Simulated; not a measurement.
Species: Lr XCI. Configuration: [Ne] 3s2 3p1 (the NIST ground configuration).

Calculated with a radial shooting solver on a logarithmic mesh with Libxc functionals: non-relativistic Kohn-Sham, LB94 model potential, spin-polarised, spherical densities, point nucleus; open shells are filled with parallel spins first (spin-orbit coupling, left out, can overturn this in heavy ions); relativity is left out, which matters for an element this heavy.

Energy parts (eV):
| part | energy |
|---|---|
| kinetic | 593885.60 |
| electron-nucleus | -1218679.92 |
| Hartree | 36439.14 |
(The LB94 potential has no energy functional, so no total or exchange-correlation energy is given.)

Orbitals (lengths in bohr, moments of r in powers of bohr; r(max) is where P^2 peaks; r(90%) holds 90 % of the orbital's charge):
| orbital | occ. | eigenvalue (eV) | <r> | r(max) | r(90%) | <1/r> |
|---|---|---|---|---|---|---|
| 1s down | 1 | -136478.3 | 0.01465 | 0.009742 | 0.0260 | 102.5 |
| 1s up | 1 | -136478.2 | 0.01465 | 0.009743 | 0.0260 | 102.5 |
| 2s down | 1 | -31358.05 | 0.06034 | 0.05222 | 0.0920 | 24.73 |
| 2s up | 1 | -31357.54 | 0.06033 | 0.05221 | 0.0920 | 24.74 |
| 2p up | 3 | -30831.58 | 0.05076 | 0.04031 | 0.0815 | 24.74 |
| 2p down | 3 | -30828.33 | 0.05077 | 0.04032 | 0.0815 | 24.73 |
| 3s up | 1 | -13365.27 | 0.1397 | 0.1341 | 0.201 | 10.64 |
| 3s down | 1 | -13350.83 | 0.1396 | 0.1341 | 0.201 | 10.65 |
| 3p up | 1 | -13171.18 | 0.1308 | 0.1246 | 0.193 | 10.62 |
| 3p down | 0 | -13159.82 | 0.1307 | 0.1244 | 0.193 | 10.63 |

The highest occupied level is 3p up at -13171.2 eV. Spin moment in Bohr magnetons: 1. For comparison, the ionisation energy in NIST's Atomic Spectra Database is 15600 eV (theoretical). In exact Kohn-Sham theory the highest level is minus the ionisation energy, but local and semilocal functionals leave it too shallow, through self-interaction and a potential that decays too fast; potentials with the right tail come closer. The spin density at the nucleus is -8.70 e/bohr^3 (1s -13.44, 2s 30.81, 3s -26.07). Summed over all electrons, <r^2> = 0.09169 bohr^2, which gives a Langevin (diamagnetic) susceptibility term of -0.0726 x 10^-6 cm^3/mol. The electron density at the nucleus is 7.912e+05 e/bohr^3.

The run behind this took 0.08 s (wall time) on one thread (processor not recorded).
